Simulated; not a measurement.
Geometry (Å), basis aug-cc-pVTZ:
```xyz
3

As    -0.02389    -0.04909    -0.02812
H     -0.00211     1.45251    -0.32092
H      0.79042     0.16734     1.24900
```

Output of a run of the program:

```
WARN dft: RAYON_NUM_THREADS=1 ignored (pool sized by the plan → 1); use --threads N
Functional definition: HF
integrals: 0.03 GiB planned
302 factors; integrals over basis functions are off by at most 1.1e0 eV
283 factors; integrals over basis functions are off by at most 1.3e2 eV
mean field: 0.19 GiB planned
mean field evaluation 1: about -60827.4628 eV, gradient 5.9e0 eV
mean field evaluation 2: about -60827.8559 eV, gradient 2.1e0 eV
mean field evaluation 4: about -60827.9278 eV, gradient 2.1e-1 eV
mean field -60827.92853383 eV, -2235.3851429675 hartree, gradient 2.4e-6 eV, S^2 0.765949; 0 other end points of the search recorded, 0 dependent functions left out
14 core orbitals not correlated
reference -60827.92853383 eV, -2235.3851429675 hartree; 4, 3 occupied and 87, 88 virtual orbitals, 283 factors
second order -3.49300501 eV of doubles, -0.00000000 eV of singles
Total energy: -60831.42153884 eV, -2235.5135085340 hartree
```

Problem. Write an input that produces this run.

Solution. This is not unique; one that fits is 
```yaml
crystal:
  periodic: [false, false, false]
  atoms:
    - {symbol: As, position_ang: [-0.02388811, -0.04908631, -0.02812370]}
    - {symbol: H, position_ang: [-0.00211194, 1.45250692, -0.32091890]}
    - {symbol: H, position_ang: [0.79041952, 0.16734137, 1.24900104]}
basis:
  gaussian:
    orbitals: aug-cc-pVTZ
    fitting: {mean_field: def2-universal-jkfit, correlation: aug-cc-pVTZ-RIFIT.json}
magnetization: {spin_polarized: true, initial_magnetization: 1}
correlation: {method: mp2, electrons: outside_noble_gas}
``` A basis named .json is the Basis Set Exchange file of that set.

Keys are those of the program.
